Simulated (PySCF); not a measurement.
Constitutional and geometric isomers with formula C2H4N2. Isolated molecules, 0 K electronic values unless said otherwise. One relaxed conformer stands for each flexible species; it need not be the lowest. Strings in code marks are SMILES.

All values below come from PBE-D3(BJ)/def2-TZVP // r2SCAN-D4/def2-TZVP in PySCF 2.14.0. Excitations are Tamm–Dancoff values on a coarser integration grid. The basis has no diffuse functions, so Rydberg states are missing or too high.

```json
[
 {"species": "`[H]/N=C/N=C` (C–N–C–N torsion 52°)", "S1 oscillator strength": "0.005", "S1 excitation (TDA) (eV)": "___"},
 {"species": "`CN=C=N`", "S1 oscillator strength": "0.002", "S1 excitation (TDA) (eV)": "6.16"},
 {"species": "`CNC#N`", "S1 oscillator strength": "0.002", "S1 excitation (TDA) (eV)": "___"},
 {"species": "`N=C=CN`", "S1 oscillator strength": "0.002", "S1 excitation (TDA) (eV)": "3.32"}
]
```

Fill in the missing entries.


- `[H]/N=C/N=C` (C–N–C–N torsion 52°), S1 excitation (TDA) (eV): 4.25
- `CNC#N`, S1 excitation (TDA) (eV): 5.66
